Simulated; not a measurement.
Results of a calculation; reference values are marked as such.
Pu, configuration [Rn] 5f3.5 6d2.5 7s2 (fractional occupations, a model configuration). Code: a radial shooting solver on a logarithmic mesh with Libxc functionals. Model: scalar-relativistic Kohn-Sham, LDA (Slater exchange, Perdew-Wang correlation), spin-unpolarised, spherical densities, finite nucleus; Fermi nuclear charge, rms radius 5.8948 fm.

Normalised radial functions P(r) = r R(r), r in bohr:

r              5f       6d
0.002233   0.0000   0.0001
0.003076   0.0000   0.0002
0.004202   0.0000   0.0004
0.005787   0.0000   0.0008
0.007969   0.0001   0.0019
0.01097    0.0002   0.0042
0.01499    0.0006   0.0091
0.02065    0.0019   0.0190
0.02843    0.0057   0.0373
0.03916    0.0158   0.0671
0.05349    0.0398   0.1052
0.07367    0.0937   0.1370
0.1014     0.1938   0.1250
0.1397     0.3385   0.0324
0.1909     0.4675  -0.1136
0.2628     0.4622  -0.1954
0.362      0.1993  -0.0748
0.4985    -0.2882   0.1845
0.681     -0.7563   0.3012
0.9378    -0.9655   0.0897
1.291     -0.8440  -0.3138
1.779     -0.5515  -0.6046
2.43      -0.2825  -0.6389
3.346     -0.1096  -0.4882
4.608     -0.0314  -0.2843
6.346     -0.0060  -0.1216
8.669     -0.0007  -0.0362
11.94     0.0000  -0.0063

5f: eigenvalue -10.525 eV, 1 radial node at r = 0.417 bohr, <r> = 1.25 bohr, 90 % of the charge inside 1.97 bohr. 6d: eigenvalue -3.579 eV, 3 radial nodes at r = 0.150, 0.399, 1.01 bohr, <r> = 2.82 bohr, 90 % of the charge inside 4.41 bohr.

Time and hardware: the calculation behind this took 0.19 s (wall time) on one thread of Intel Xeon Platinum 8559C. The host was shared with other jobs, which can slow a run.
